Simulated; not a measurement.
The gradient vanishes at this geometry of C7H7 (charge +1) (drawn as [CH+]1C=CC=CC=C1).

```xyz
14

C      1.6006     0.0000     0.0000
C      0.9979     1.2514     0.0000
C     -0.3562     1.5605     0.0000
C     -1.4421     0.6945     0.0000
C     -1.4421    -0.6945     0.0000
C     -0.3562    -1.5605     0.0000
C      0.9979    -1.2514     0.0000
H      2.6862     0.0000     0.0000
H      1.6748     2.1002     0.0000
H     -0.5978     2.6189     0.0000
H     -2.4202     1.1655     0.0000
H     -2.4202    -1.1655     0.0000
H     -0.5978    -2.6189     0.0000
H      1.6748    -2.1002     0.0000
```
Charge +1, spin multiplicity 1.

### Question
A frequency calculation with PBE0-D3(BJ)/def2-TZVP, restricted as run follows. What does it show?

### Answer
Minimum. Vibrational wavenumbers (cm⁻¹): 216, 216, 435, 435, 565, 565, 658, 892, 892, 892, 898, 898, 1024, 1024, 1065, 1065, 1087, 1087, 1256, 1256, 1306, 1306, 1437, 1516, 1516, 1586, 1586, 1646, 1646, 3185, 3185, 3195, 3195, 3205, 3205, 3210. The finite-difference Hessian keeps the D3 coordination weights fixed.
